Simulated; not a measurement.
The numbers below are computed, except where a source is named.
Species: the fermium ion Fm37+. Configuration: [Kr] 4d10 4f14 5s2 5p1. Code: a radial shooting solver on a logarithmic mesh with Libxc functionals. Model: Dirac Kohn-Sham, PBE, spin-unpolarised, spherical densities, finite nucleus; open shells fill j = l - 1/2 first; Fermi nuclear charge, rms radius 5.89 fm (estimated from 0.836 A^(1/3) + 0.57 fm).

Normalised radial functions P(r) = r R(r) (large component), r in bohr:

r,4d5/2,4f5/2,5p1/2
0.001417,0.0001,0.0000,0.0674
0.001831,0.0003,0.0000,0.0845
0.002384,0.0006,0.0000,0.1073
0.003079,0.0012,0.0000,0.1359
0.004009,0.0025,0.0000,0.1740
0.005179,0.0052,0.0001,0.2211
0.006744,0.0106,0.0002,0.2813
0.008711,0.0209,0.0005,0.3505
0.01134,0.0413,0.0012,0.4281
0.01465,0.0782,0.0029,0.4975
0.01908,0.1463,0.0071,0.5396
0.02465,0.2575,0.0165,0.5164
0.03209,0.4366,0.0382,0.3822
0.04146,0.6790,0.0830,0.1167
0.05398,0.9704,0.1756,-0.2688
0.06973,1.2005,0.3409,-0.6234
0.0908,1.2074,0.6223,-0.7319
0.1173,0.8024,1.0112,-0.3838
0.1515,-0.0587,1.4613,0.3456
0.1973,-1.1592,1.8443,0.9848
0.2548,-1.9123,1.9519,0.8447
0.3318,-1.9407,1.6822,-0.2061
0.4286,-1.3428,1.1443,-1.3469
0.5582,-0.6054,0.5622,-1.6660
0.721,-0.1723,0.1898,-1.0842
0.9388,-0.0251,0.0361,-0.3740
1.213,-0.0018,0.0036,-0.0659
1.579,0.0000,0.0001,-0.0045

4d5/2: eigenvalue -2121.5 eV, 1 radial node at r = 0.149 bohr, <r> = 0.312 bohr, 90 % of the charge inside 0.458 bohr. 4f5/2: eigenvalue -1734.1 eV, 0 radial nodes, <r> = 0.291 bohr, 90 % of the charge inside 0.443 bohr. 5p1/2: eigenvalue -1415.0 eV, 3 radial nodes at r = 0.0452, 0.135, 0.318 bohr, <r> = 0.530 bohr, 90 % of the charge inside 0.744 bohr.

Time and hardware: the calculation behind this took 0.13 s of wall time on one thread (processor not recorded).
